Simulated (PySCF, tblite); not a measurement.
Isomers of C3H10O3SSi, one GFN2-xTB conformer each. Single-point energies are computed at PBE0/pcSseg-1 (PySCF, gas phase, no added dispersion term), electronic only.

Question: Rank them by PBE0/pcSseg-1 energy, lowest first (kcal/mol).
A. `[CH3:1][O:2][Si@@H:3]([OH:4])[O:5][CH2:6][CH2:7][SH:8]` with C1–O2–Si3–O4 54°, O2–Si3–O4–H 159°, O2–Si3–O5–C6 54°, Si3–O5–C6–C7 175°, O5–C6–C7–S8 -65°
B. `[CH3:1][SiH2:2][O:3][CH2:4][S:5]([CH3:6])(=[O:7])=[O:8]` with C1–Si2–O3–C4 -166°, Si2–O3–C4–S5 -41°, O3–C4–S5–C6 -66°
C. `[CH3:1][O:2][Si:3]([OH:4])([O:5][CH3:6])[S:7][CH3:8]` with C1–O2–Si3–O4 -73°, O2–Si3–O4–H -91°, O2–Si3–O5–C6 -50°, O2–Si3–S7–C8 -175°

Answer: C (0.0), A (22.4), B (116.0).

As drawn, the lowest has an O–H bond, which the highest lacks; the highest has an Si–C bond and an S=O bond, which the lowest lacks. GFN2-xTB itself gives, in the same order: 0.0, 3.2, 74.7. Both levels put the same isomer lowest; measured from each level's own lowest isomer, the values differ by up to 41.3 kcal/mol (C[SiH2]OCS(C)(=O)=O: 74.7 against 116.0).

Question: Which frontier levels, dipoles and rotational constants go with these structures?

Answer: 
```csv
SMILES,"HOMO (eV, PBE0/pcSseg-1)",LUMO (eV),dipole (D),"A, B, C (MHz)"
CO[Si](O)(OC)SC,-6.79,0.78,1.17,"1520, 1233, 968.2"
CO[Si@@H](O)OCCS,-6.72,0.86,1.82,"3420, 596.1, 531.1"
C[SiH2]OCS(C)(=O)=O,-8.06,0.61,3.26,"3293, 859.2, 841.6"
```

Question: What happens when harmonic zero-point energies from GFN2-xTB frequencies are added?

Answer: 
```csv
SMILES,ZPE (kcal/mol),electronic (kcal/mol),with ZPE (kcal/mol)
CO[Si](O)(OC)SC,84.9,0.0,0.0
CO[Si@@H](O)OCCS,82.8,22.4,20.2
C[SiH2]OCS(C)(=O)=O,82.0,116.0,113.0
```

The zero-point energies span 2.9 kcal/mol. The order is unchanged.

Wall times with 18 atoms in the input: PBE0/pcSseg-1 NMR shielding in PySCF (3 runs), 46 to 78 s each. They ran on one thread of Arm Neoverse N1 or Arm Neoverse V1. The hosts were shared with other jobs.
